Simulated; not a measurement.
Results of a calculation; reference values are marked as such.
Dispersion coefficients C6 (hartree bohr^6) between ground-configuration atoms and ions, from the Casimir-Polder integral (3/pi) of alpha_A(iw) alpha_B(iw). Code: a radial shooting solver on a logarithmic mesh with Libxc functionals. Model: non-relativistic Kohn-Sham, LB94 model potential, spin-unpolarised, spherical densities, point nucleus. Response by self-consistent Sternheimer equations with the Hartree and adiabatic LDA kernel. For heavy and open-shell atoms this level of theory can miss by tens of per cent.

| C6 | Cu+ | Ne2+ | S+ | Se+ | Zr+ |
|---|---|---|---|---|---|
| Cu+ | 18.78 |  |  |  |  |
| Ne2+ | 4.247 | 1.071 |  |  |  |
| S+ | 31.34 | 6.496 | 55.58 |  |  |
| Se+ | 38.93 | 8.130 | 68.66 | 84.89 |  |
| Zr+ | 71.77 | 13.74 | 131.1 | 162.4 | 355.5 |

Static polarisabilities (bohr^3): Cu+ ([Ar] 3d10) 5.731, Ne2+ ([He] 2s2 2p4) 0.8462, S+ ([Ne] 3s2 3p3) 11.21, Se+ ([Ar] 3d10 4s2 4p3) 13.97, Zr+ ([Kr] 4d2 5s1) 46.48. The combination rule 2 Ca Cb / ((alpha_b/alpha_a) Ca + (alpha_a/alpha_b) Cb) gives 11.66 for Zr+-Ne2+, against 13.74 from the integral.

Time and hardware: 5 timed runs behind this needed 0.18 to 0.66 s of wall time each (median 0.4 s), on one thread (processor not recorded).
